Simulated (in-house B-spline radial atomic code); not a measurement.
# Ionising Fr⁷⁺ with different functionals

Computed with an all-electron radial atomic-structure program (B-spline basis): scalar-relativistic (spin-free X2C) Hamiltonian, Fermi nucleus of rms radius 5.6951 fm, spin-polarised at highest spin, spherical fractional occupations for the functionals, the average over the highest-spin determinants for Hartree-Fock. The ionisation energy is the difference of two self-consistent energies, [Xe] 4f14 5d10 6s2 → [Xe] 4f14 5d10 6s1, without Breit or QED terms; ε is the level of the shell that loses the electron (its least bound occupied spin orbital). There is no spin-orbit coupling in this Hamiltonian.

| method | rung | ΔSCF (eV) | -ε(6s) (eV) |
| --- | --- | --- | --- |
| Hartree-Fock | Hartree-Fock | 105.79 | 106.11 |
| HF fractional | Hartree-Fock | 105.79 | 106.11 |
| LDA VWN5 | LDA | 109.59 | 102.95 |
| LDA PW92 | LDA | 109.58 | 102.94 |
| LDA exchange-only | LDA | 107.83 | 101.31 |
| PBE | GGA | 108.95 | 102.33 |
| PBEsol | GGA | 108.97 | 102.43 |
| BLYP | GGA | 109.08 | 102.41 |
| RPBE | GGA | 108.72 | 102.11 |
| PW91 | GGA | 109.10 | 102.48 |
| BP86 | GGA | 109.04 | 102.52 |
| AM05 | GGA | ? | ? |
| OLYP | GGA | 108.74 | 102.17 |
| TPSS | meta-GGA | 108.43 | 101.99 |
| SCAN | meta-GGA | 108.33 | 102.49 |
| r2SCAN | meta-GGA | 108.23 | 102.28 |
| revTPSS | meta-GGA | 108.34 | 101.98 |
| PBE0 | global hybrid | 108.43 | 103.57 |
| B3LYP | global hybrid | 108.88 | 103.59 |
| TPSSh | global hybrid | 108.28 | 102.52 |
| BHandHLYP | global hybrid | 108.09 | 104.86 |
| r2SCAN0 | global hybrid | 108.01 | 103.63 |
| B97-1 | global hybrid | ? | ? |
| HSE06 | range-separated hybrid | 108.43 | 103.16 |
| wB97X | range-separated hybrid | 108.17 | 106.08 |
| CAM-B3LYP | range-separated hybrid | 108.81 | 105.37 |
| LC-wPBE | range-separated hybrid | 108.50 | 106.67 |

Task: What does B97-1 give?

Result: ΔSCF 108.64 eV, and -ε(6s) = 103.33 eV.

Task: What does AM05 give?

Result: ΔSCF 108.97 eV, and -ε(6s) = 102.45 eV.

Task: Among the functionals, which spreads more, the ΔSCF values or the orbital energies?

Result: The orbital energies: ΔSCF values span about 1.75 eV and the orbital energies 5.36 eV.

Task: How do they compare with the NIST value?

Result: NIST lists 106 eV ± 2.1 (tabulated theory, ground level to ground level). Errors run from -0.21 to +3.59 eV; all lie within about twice that uncertainty, so the table can't rank the methods. Hartree-Fock also lacks correlation.

Time and hardware: 27 timed runs behind this took 0.26 to 2.7 s of wall time each (median 0.46 s), on one thread (processor not recorded).
